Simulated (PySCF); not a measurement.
A GIAO shielding run with PySCF (density fitting, non-relativistic, gas phase) on `CN[SiH2]n1cncc1F`, C4H8FN3Si:

```
$ OMP_NUM_THREADS=1 python probes_run.py task.json out

{"job": {"kind": "nmr", "xc": "PBE0", "basis": "pcSseg-1"}, "charge": 0, "multiplicity": 1}
C      2.948356     0.301310    -0.405424
N      1.514533     0.353352    -0.241360
Si     0.640149    -0.692052     0.787741
N     -1.037587    -0.220842     0.533050
C     -1.776859    -0.304891    -0.609178
N     -3.003533     0.090957    -0.461386
C     -3.122012     0.463737     0.846861
C     -1.919935     0.268761     1.448397
F     -1.533876     0.479677     2.709779
H      3.391381    -0.094716     0.504475
H      3.245289    -0.342833    -1.238614
H      3.344573     1.302414    -0.581452
H      1.055065     0.791888    -1.026190
H      0.979972    -0.423079     2.178294
H      0.669463    -2.128173     0.472042
H     -1.361457    -0.670032    -1.526194
H     -4.040521     0.836554     1.248710
```

Hardware: 1 thread of an Arm Neoverse V1, shared host. The job also computes population analyses, field gradients, ring-centre shieldings.

Problem. How large is the calculation?

Solution. 76 electrons, 200 basis functions and 1046 auxiliary functions.

Problem. How long does it take, and how much memory does it need?

Solution. 33 s of wall time, with 14 SCF cycles and 5 response iterations; peak memory 0.88 GiB. Times on a shared host scatter by some tens of per cent.
